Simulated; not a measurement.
Results of a calculation; reference values are marked as such.
Species: Lu V. Configuration: [Kr] 4d10 4f13 5p6 5f2 (not the ground configuration). Level of theory: scalar-relativistic Kohn-Sham, PBEsol, spin-unpolarised, spherical densities, point nucleus (a radial shooting solver on a logarithmic mesh with Libxc functionals).

Normalised radial functions P(r) = r R(r), r in bohr:

```
   r/bohr * 5s, o 5p, + 5d (the largest magnitude, 1.05, reaches the edge; | marks zero, & curves that meet)
 0.002053                             &  *
 0.003213                             &  *
 0.005069                             +o  *
 0.007997                             +o   *
  0.01262                             + o *
  0.01991                             +*  o
  0.03116                          *  |+    o
  0.04916                      *      |  +  o
  0.07757                         *   |o   +
   0.1224                      o      |      &
   0.1931                      o      |  +    *
   0.3022                  *   +      |        o
   0.4768                   &         |          o
   0.7523                o            |    +              *
    1.187  o                          |                    +     *
    1.873               o             |        *         +
    2.955                           o |*     +
    4.625                             &+
    7.296                             &
```

5s (empty): eigenvalue -122.47 eV, 4 radial nodes at r = 0.0231, 0.0921, 0.240, 0.564 bohr, <r> = 1.12 bohr, 90 % of the charge inside 1.59 bohr. 5p: eigenvalue -89.769 eV, 3 radial nodes at r = 0.0832, 0.242, 0.606 bohr, <r> = 1.27 bohr, 90 % of the charge inside 1.83 bohr. 5d (empty): eigenvalue -49.952 eV, 2 radial nodes at r = 0.223, 0.670 bohr, <r> = 1.65 bohr, 90 % of the charge inside 2.43 bohr.

Cost: the calculation behind this took 0.16 s (wall time) on one thread (processor not recorded).
